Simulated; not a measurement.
`[Cl][GeH]` + `C=C(F)Cl` → `[Cl][Ge][Cl]` + `C=CF`  (formal exchange of groups at a Ge–H bond)

Program: an electronic-structure code. Geometries: PBE0-D4/def2-TZVP. ΔE: electronic, gas phase. CCSD(T)/CBS adds triple-zeta CCSD(T) − MP2 to the extrapolated MP2 energy (def2 sets, frozen cores). Functionals use def2-TZVPP. B3LYP here is the variant with VWN-RPA as its local correlation; programs differ in this. For Ge outer-core shells are correlated without core-valence functions, which leaves a few kJ/mol of doubt a bond. Scalar relativity is left out up to krypton.

```json
{"level": "PBE-D4", "ΔE (kcal/mol)": "-47.1", "difference from CCSD(T)/CBS": "1.5"}
{"level": "r2SCAN-D4", "ΔE (kcal/mol)": "-48.1", "difference from CCSD(T)/CBS": "0.5"}
{"level": "B3LYP-D4", "ΔE (kcal/mol)": "-49.0", "difference from CCSD(T)/CBS": "-0.4"}
{"level": "r2SCANh-D4", "ΔE (kcal/mol)": "-48.1", "difference from CCSD(T)/CBS": "0.5"}
{"level": "PBE-QIDH", "ΔE (kcal/mol)": "-47.7", "difference from CCSD(T)/CBS": "0.9"}
{"level": "revPBE", "ΔE (kcal/mol)": "-47.4", "difference from CCSD(T)/CBS": "1.2"}
{"level": "BLYP", "ΔE (kcal/mol)": "-48.9", "difference from CCSD(T)/CBS": "-0.3"}
{"level": "r2SCANh", "ΔE (kcal/mol)": "-48.1", "difference from CCSD(T)/CBS": "0.5"}
{"level": "CCSD/def2-SVP", "ΔE (kcal/mol)": "-45.7", "difference from CCSD(T)/CBS": "2.9"}
{"level": "HF/CBS(def2)", "ΔE (kcal/mol)": "-49.7", "difference from CCSD(T)/CBS": "-1.1"}
{"level": "CCSD(T)/CBS", "ΔE (kcal/mol)": "-48.6", "difference from CCSD(T)/CBS": "0"}
```

Question: What do rigid-rotor, harmonic-oscillator terms from PBE0-D4/def2-TZVP frequencies (298.15 K, 1 bar) make of the CCSD(T)/CBS value? (Best estimate.)

Answer: Computed: ΔZPE = +2.6 kcal/mol, ΔH = -45.9 kcal/mol, ΔS = 1 J/(mol·K), ΔG = -46.0 kcal/mol.

Largest T1 diagnostic among the species: 0.013.

Leaving LDA and LC-ωPBE aside and taking each functional with its dispersion term where it has one, the values, not all of them listed here, spread over 3.1 kcal/mol, from BHLYP-D4 to revPBE-D4. LDA lies +2.0 kcal/mol from PBE without D4. At CCSD(T), def2-SVP lies +3.1 kcal/mol from the extrapolated value and def2-TZVPP +1.6 kcal/mol.

CCSD(T)/CBS has its own doubt, a few kJ/mol and more with outer-core shells, so smaller differences from it don't rank the levels.

Wall times of runs on species here (3 to 6 atoms): CCSD(T)/def2-SVP single point (4 runs), 0.35 to 2.8 s each; revPBE-D4/def2-TZVPP single point (4 runs), 0.35 to 2.2 s each; PBE0-D4/def2-TZVPP single point (4 runs), 0.45 to 3.2 s each; r2SCAN-D4/def2-TZVPP single point (4 runs), 1.4 to 4.4 s each; CCSD(T)/def2-TZVPP single point (4 runs), 1.1 to 21 s each; PBE0-D4/def2-TZVP vibrational analysis (4 runs), 4.3 to 73 s each. They ran on 2 to 4 threads of Arm Neoverse V1 or Arm Neoverse V2 (where recorded). Some hosts were shared with other jobs. The program was a development build.
